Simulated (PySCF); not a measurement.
Consider phthalic anhydride, `O=C1OC(=O)c2ccccc21` (C8H4O3). Numbering: `[O:1]=[C:2]1[O:3][C:4](=[O:5])[c:6]2[cH:7][cH:8][cH:9][cH:10][c:11]21` These are map numbers, not IUPAC locants.

Level of theory: ωB97X-D3(BJ)/ma-def2-SVP single points in PySCF, grid level 2; every species was optimised with PBE0-D3(BJ)/def2-SVP. The prefix ma- adds one diffuse s and one diffuse p function on all atoms but H. Thermal corrections: GFN2-xTB frequencies, unscaled, ideal gas at 298.15 K and 1 bar, quasi-RRHO entropy. These were taken at the GFN2-xTB minima.

Question: What are the vertical and the adiabatic ionisation energy for forming the radical cation?

Answer: 10.59 eV vertical and 10.24 eV adiabatic, the latter with zero-point energy.

Question: Where does the unpaired spin of the relaxed radical cation sit?

Answer: C7 (aromatic carbon) 0.46, C10 (aromatic carbon) 0.45 (intrinsic atomic orbital populations).

Question: What oxidation potential follows in DMF (IEF-PCM), on the absolute scale?

Answer: In the gas phase ΔG of oxidation is 10.209 eV, and solvation is -38.9 kJ/mol for the parent and -281.4 kJ/mol for the product, so the absolute potential is 7.70 V. The solvent is electrostatics only, on gas-phase structures; the absolute scale refers to an electron at rest in vacuum.

Question: What are the vertical and the adiabatic electron affinity for forming the radical anion?

Answer: 1.06 eV vertical and 1.40 eV adiabatic, the latter with zero-point energy.

Question: What reduction potential follows in DMF (IEF-PCM), on the absolute scale?

Answer: In the gas phase −ΔG of reduction is 1.419 eV, and solvation is -38.9 kJ/mol for the parent and -222.3 kJ/mol for the product, so the absolute potential is 3.32 V. The solvent is electrostatics only, on gas-phase structures; the absolute scale refers to an electron at rest in vacuum.

Question: How far is −ε(HOMO) from the vertical value by ΔSCF?

Answer: −ε(HOMO) = 10.84 eV, which is 0.25 eV above the ΔSCF value.

Caveats: structures of the anions come from def2-SVP, which lacks diffuse functions; ma-def2-SVP is a small basis, whose errors can reach tens of kJ/mol.

Time and hardware: the PySCF run behind this (15 atoms in its input) took 18 min on one thread of Arm Neoverse V1, with a peak memory of 0.89 GiB. The host was shared with other jobs.
